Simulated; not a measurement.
Values are calculated unless marked as measured or tabulated.
Problem. Level of theory: Dirac Kohn-Sham, LDA (Slater exchange, Perdew-Wang correlation), spin-unpolarised, spherical densities, finite nucleus; open shells are shared between the two j in proportion to 2j + 1; Fermi nuclear charge, rms radius of each element as measured or else 0.836 A^(1/3) + 0.57 fm (a radial shooting solver on a logarithmic mesh with Libxc functionals). Each species is in its NIST ground configuration. Rank At2+, Ra2+, Tl2+, Ac2+, Pb2+, Fr2+, Bi2+, Th2+, Pa2+, U2+, Po2+, Rn2+ by mean radius of the outermost orbital (bohr), largest first.

Solution. Ac2+ 3.68, Th2+ 2.91, Pa2+ 2.84, Bi2+ 2.68, Po2+ 2.54, At2+ 2.42, Rn2+ 2.31, Tl2+ 2.26, Fr2+ 2.22, Pb2+ 2.17, Ra2+ 2.13, U2+ 1.91.

Cost: 24 timed runs behind this needed 0.17 to 0.24 s of wall time each (median 0.19 s), on one thread (processor not recorded).
